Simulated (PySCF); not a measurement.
# [Ra(CO)]2+ at several levels of theory

Computed with PySCF 2.14.0 (density fitting, no spin-orbit coupling) at the geometry relaxed with PBE0:

```xyz
3
[Ra(CO)]2+ (singlet)
Ra    0.0000    0.0000   -0.6357
C     0.0000    0.0000    2.4911
O     0.0000    0.0000    3.6080
```

| level | basis | state | HOMO (eV) | gap (eV) | charge on Ra1 (e) | dipole about the centre of mass (D) | largest force component (eV/Å) |
| --- | --- | --- | --- | --- | --- | --- | --- |
| PBE0 | Ra CRENBL with ECP78, C def2-SVP, O def2-SVP | singlet | -20.41 | 9.63 | 1.91 | 1.50 | 0.00 |
| PBE0 | Ra CRENBL with ECP78, C def2-TZVP, O def2-TZVP | singlet | -20.38 | 9.57 | 1.94 | 1.53 | 0.66 |

Charges are Mulliken's, which hang on the basis. The relaxation used the grid (50, 194), these runs (75, 302) or, all-electron (x2c bases, spin-free X2C Hamiltonian), (99, 590).

Q: A further run in the first row's basis gives HOMO (eV) -21.94, gap (eV) 11.77, charge on Ra1 (e) 1.90, dipole about the centre of mass (D) 1.55, largest force component (eV/Å) 0.30. Which level was it?
A. M06-L
B. CAM-B3LYP

A: B. The others give HOMO -19.03 eV (M06-L).

In the first row's basis the gap widens with exact exchange: 8.1 eV for M06-L (none); 9.6 eV for PBE0 (a fixed share); 11.8 eV for CAM-B3LYP (rising or full at long range).

Cost: 4 timed runs behind this (inputs of 3 atoms) needed 1.3 to 2.4 s of wall time each, on 2 threads of AMD EPYC 7R43 (Zen 3). The hosts were shared with other jobs, which can slow a run.
